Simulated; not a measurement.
Species: He+. Configuration: 1s1. Calculated with a radial shooting solver on a logarithmic mesh with Libxc functionals: scalar-relativistic Kohn-Sham, PBE, spin-polarised, spherical densities, point nucleus; open shells are filled with parallel spins first.

Normalised radial functions P(r) = r R(r), r in bohr:

```
   r/bohr * 1s up (the largest magnitude, 1.03, reaches the edge; | marks zero)
  0.02504 |      *
  0.02916 |       *
  0.03394 |         *
  0.03951 |          *
    0.046 |            *
  0.05355 |              *
  0.06234 |                *
  0.07258 |                  *
  0.08449 |                     *
  0.09836 |                        *
   0.1145 |                           *
   0.1333 |                              *
   0.1552 |                                 *
   0.1807 |                                     *
   0.2103 |                                         *
   0.2448 |                                            *
    0.285 |                                                *
   0.3318 |                                                  *
   0.3863 |                                                     *
   0.4497 |                                                      *
   0.5236 |                                                      *
   0.6095 |                                                     *
   0.7096 |                                                  *
    0.826 |                                              *
   0.9616 |                                         *
    1.119 |                                   *
    1.303 |                            *
    1.517 |                      *
    1.766 |               *
    2.056 |          *
    2.394 |      *
    2.787 |   *
```

1s up: eigenvalue -42.041 eV, 0 radial nodes, <r> = 0.761 bohr, 90 % of the charge inside 1.36 bohr.

Cost: the calculation behind this took 0.03 s (wall time) on one thread (processor not recorded).
